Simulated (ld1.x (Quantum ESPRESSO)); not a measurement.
## Plane-wave convergence, TM semilocal potential for fermium (Fm)

ld1.x (Quantum ESPRESSO) 7.5 input, shortened:

```
&input
   title='Fm', zed=100., rel=1, dft='PBE', iswitch=3,
   config='[Rn] 5f11 6d1 6f-2 7s1 7p0'
 /
 &inputp
   pseudotype=1, tm=.true., lloc=3,
   nlcc=.true., new_core_ps=.true., rcore=1.00
 /
4
6S  1  0   2.00   0.00  1.15  1.15  0.0
6P  2  1   6.00   0.00  2.02  2.02  0.0
6D  3  2   1.00   0.00  3.15  3.15  0.0
6F  4  3  -2.00   0.40  2.75  2.75  0.0
 &test
   configts(1)='6s2 6p6 6d1 7s1 7p0'
 /
```

Occupied shells without a wave of their own: 7s. They enter only through the test configuration that unscreens the potential, and ld1.x also counts them in the model core charge.

The pseudo-atom Hamiltonian at the reference potential is diagonalised in spherical Bessel functions j_l(qr) that vanish at 20 bohr, with q² up to the cutoff. All-electron valence levels (Ry): 6s -5.2205, 7s -0.7706, 6p -2.5644, 7p -0.4116, 6d -0.5576.

Task: How do the lowest levels (Ry) of each channel move with the cutoff, and are there ghosts?

Result:

| cutoff (Ry) | s #1 | s #2 | s #3 | p #1 | p #2 | d #1 | f #1 | f #2 | Σ f·Δε (mRy) |
| --- | --- | --- | --- | --- | --- | --- | --- | --- | --- |
| 8 | -4.2025 | -0.6478 | -0.1990 | -2.4825 | -0.4024 | -0.5293 | -0.0738 | 0.0198 | 2686.6 |
| 12 | -4.5269 | -0.6790 | -0.2063 | -2.5340 | -0.4141 | -0.5548 | -0.0739 | 0.0197 | 1672.4 |
| 21 | -5.0539 | -0.7507 | -0.2231 | -2.5503 | -0.4152 | -0.5576 | -0.0740 | 0.0193 | 446.3 |
| 30 | -5.1409 | -0.7690 | -0.2274 | -2.5630 | -0.4165 | -0.5576 | -0.0741 | 0.0192 | 177.5 |
| 45 | -5.1581 | -0.7711 | -0.2280 | -2.5638 | -0.4167 | -0.5576 | -0.0741 | 0.0192 | 136.4 |
| 55 | -5.1912 | -0.7746 | -0.2287 | -2.5642 | -0.4167 | -0.5576 | -0.0741 | 0.0192 | 63.8 |
| 70 | -5.2128 | -0.7778 | -0.2294 | -2.5644 | -0.4167 | -0.5576 | -0.0741 | 0.0192 | 16.9 |
| 100 | -5.2157 | -0.7784 | -0.2295 | -2.5644 | -0.4167 | -0.5576 | -0.0741 | 0.0192 | 10.4 |
| 120 | -5.2185 | -0.7786 | -0.2296 | -2.5644 | -0.4167 | -0.5576 | -0.0741 | 0.0192 | 4.4 |
| 180 | -5.2202 | -0.7789 | -0.2296 | -2.5644 | -0.4167 | -0.5576 | -0.0741 | 0.0192 | 0.9 |
| 230 | -5.2205 | -0.7789 | -0.2297 | -2.5644 | -0.4167 | -0.5576 | -0.0741 | 0.0192 | 0.1 |
| 400 | -5.2206 | -0.7789 | -0.2297 | -2.5644 | -0.4167 | -0.5576 | -0.0741 | 0.0192 | 0.0 |

Result: no extra level below or beside the all-electron valence levels (s, p, d, f tested); the semilocal form is local in each channel, so this says nothing of the separable form that plane-wave codes build from it; 10 mRy is reached at 110 Ry and 1 mRy at 180 Ry.

ld1.x takes every shell without a wave as core, so the model core holds the 7s electrons as well and exchange and correlation see them twice. This cancels in the reference configuration, but the file is broken for other ones, and its errors say nothing about a proper core correction. 2 of 7 tests not solved or not reliable.

Cost: the calculation behind this took 2.5 s of wall time on one thread (processor not recorded).
